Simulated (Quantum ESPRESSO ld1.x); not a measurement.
The numbers below are computed, except where a source is named.
All-electron atom: Lr64+ in [Kr] 4d3 (the NIST ground configuration). Level of theory: scalar-relativistic Kohn-Sham, LDA (Slater exchange, Perdew-Wang correlation), spin-polarised, spherical densities, point nucleus; open shells are filled with parallel spins first (ld1.x of Quantum ESPRESSO 7.5).

Normalised radial functions P(r) = r R(r), r in bohr:

```
   r/bohr * 4s up, o 4p up (the largest magnitude, 2.41, reaches the edge; | marks zero, & curves that meet)
 0.001111                             o     *
 0.001252                             o     *
 0.001412                             o     *
 0.001592                             o      *
 0.001795                             |o     *
 0.002008                             |o     *
 0.002264                             |o     *
 0.002552                             |o      *
 0.002878                             |o      *
 0.003219                             |o      *
 0.003629                             | o     *
 0.004092                             | o     *
 0.004614                             | o     *
 0.005202                             |  o    *
 0.005818                             |  o   *
  0.00656                             |   o  *
 0.007397                             |   o *
  0.00834                             |    &
 0.009328                             |   * o
  0.01052                             | *    o
  0.01186                             |*      o
  0.01337                            *|       o
  0.01507                          *  |        o
  0.01686                        *    |         o
  0.01901                      *      |          o
  0.02143                    *        |           o
  0.02417                  *          |           o
  0.02703                 *           |           o
  0.03048                 *           |          o
  0.03436                  *          |         o
  0.03875                   *         |       o
  0.04369                      *      |    o
  0.04886                          *  | o
  0.05509                           o | *
  0.06212                       o     |      *
  0.07004                  o          |          *
  0.07834               o             |              *
  0.08833             o               |                *
  0.09959             o               |                *
   0.1123               o             |            *
   0.1266                   o         |       *
   0.1416                         o   *
   0.1597                    *        |   o
     0.18            *                |           o
    0.203      *                      |                  o
    0.227  *                          |                       o
    0.256  *                          |                         o
   0.2886     *                       |                        o
   0.3254          *                  |                    o
   0.3669               *             |               o
   0.4104                    *        |          o
   0.4627                        *    |      o
   0.5217                           * |   o
   0.5882                            *| o
   0.6579                             *o
   0.7418                             &
   0.8363                             &
```

4s up: eigenvalue -5465.6 eV, 3 radial nodes at r = 0.0123, 0.0530, 0.142 bohr, <r> = 0.246 bohr, 90 % of the charge inside 0.349 bohr. 4p up: eigenvalue -4832.6 eV, 2 radial nodes at r = 0.0517, 0.151 bohr, <r> = 0.263 bohr, 90 % of the charge inside 0.375 bohr.

The run behind this took 1.9 s of wall time on one thread (processor not recorded).
